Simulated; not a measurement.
One change: `[F][Zn][CH2]S` becomes `O[CH2][Zn][F]`.

PBE0-D4/def2-TZVP geometries, multiplicity 1. Each molecule was computed in one conformer, which needn't be the lowest.

Scalar relativity is left out up to krypton.

```tsv
property	`[F][Zn][CH2]S`
LUMO energy (PBE0/def2-TZVPP) / eV	-1.01
HOMO–LUMO gap (ωB97M-V/def2-TZVPP) / eV	9.56
ideal-gas entropy at 298 K and 1 bar (rigid rotor, harmonic PBE0-D4/def2-TZVP) / J/(mol·K)	334
HOMO–LUMO gap (PBE/def2-TZVPP) / eV	3.81
HOMO energy (ωB97M-V/def2-TZVPP) / eV	-8.98
zero-point energy (PBE0-D4/def2-TZVP) / kJ/mol	100.0
```

Question: Give the same properties after the change, and the shifts. (Estimate.)

Answer: Computed: 
| property | `O[CH2][Zn][F]` | shift |
| --- | --- | --- |
| LUMO energy (PBE0/def2-TZVPP) / eV | -0.68 | 0.33 |
| HOMO–LUMO gap (ωB97M-V/def2-TZVPP) / eV | 10.32 | 0.76 |
| ideal-gas entropy at 298 K and 1 bar (rigid rotor, harmonic PBE0-D4/def2-TZVP) / J/(mol·K) | 319 | -15 |
| HOMO–LUMO gap (PBE/def2-TZVPP) / eV | 4.47 | 0.66 |
| HOMO energy (ωB97M-V/def2-TZVPP) / eV | -9.55 | -0.57 |
| zero-point energy (PBE0-D4/def2-TZVP) / kJ/mol | 113.6 | 13.6 |

With PBE0 the HOMO falls by 0.46 eV and the LUMO rises by 0.33 eV, so the gap widens by about 0.79 eV. PBE moves the HOMO by -0.31 eV and ωB97M-V by -0.57 eV.

Positive LUMOs are unbound, so they and the gaps depend on the basis.

Wall times of runs on species here (7 atoms): PBE0-D4/def2-TZVPP single point (2 runs), 1.5 to 2.7 s each; B97M-V/def2-TZVPP single point (2 runs), 4.8 to 8 s each; PBE0-D4/def2-TZVP relaxation (2 runs), 11 to 19 s each; PBE0-D4/def2-TZVP vibrational analysis (2 runs), 55 to 78 s each. They ran on 4 threads of Arm Neoverse V2 (where recorded). Some hosts were shared, and the program was a development build.
